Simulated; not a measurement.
Correlation energies from several functionals, in hartree. Species: Cu+ [Ar] 3d10; Ga+ [Ar] 3d10 4s2; Hg2+ [Xe] 4f14 5d10; Rf3+ [Rn] 5f14 7s1; Mc [Rn] 5f14 6d10 7s2 7p3. All-electron calculation, non-relativistic Kohn-Sham, exchange-only LDA, spin-polarised, spherical densities, point nucleus. Program: a radial shooting solver on a logarithmic mesh with Libxc functionals. Every spin shell is full or empty, so the densities are truly spherical. Functionals are evaluated on that one density, not self-consistently.

| functional | Cu+ | Ga+ | Hg2+ | Rf3+ | Mc |
|---|---|---|---|---|---|
| PW92 | -2.5112 | -2.7120 | -8.2402 | -11.071 | -12.514 |
| VWN5 | -2.5232 | -2.7247 | -8.2739 | -11.114 | -12.562 |
| PZ | -2.5066 | -2.7081 | -8.2466 | -11.085 | -12.531 |
| Chachiyo | -2.4722 | -2.6711 | -8.1508 | -10.962 | -12.392 |
| PBEsol | -1.5161 | -1.6393 | -5.4280 | -7.4131 | -8.4569 |
| P86 | -1.4991 | -1.6260 | -5.4447 | -7.4530 | -8.5116 |
| TPSS | -1.3262 | -1.4332 | -4.8511 | -6.6579 | -7.6055 |
| SCAN | -1.3398 | -1.4496 | -4.8763 | -6.7325 | -7.6689 |
| r2SCAN | -1.3465 | -1.4592 | -4.8895 | -6.7337 | -7.6707 |
| Tao-Mo | -1.2607 | -1.3643 | -4.7460 | -6.5465 | -7.4805 |

Timing: 5 timed runs behind this took 0.25 to 0.54 s of wall time each (median 0.39 s), on one thread (processor not recorded).
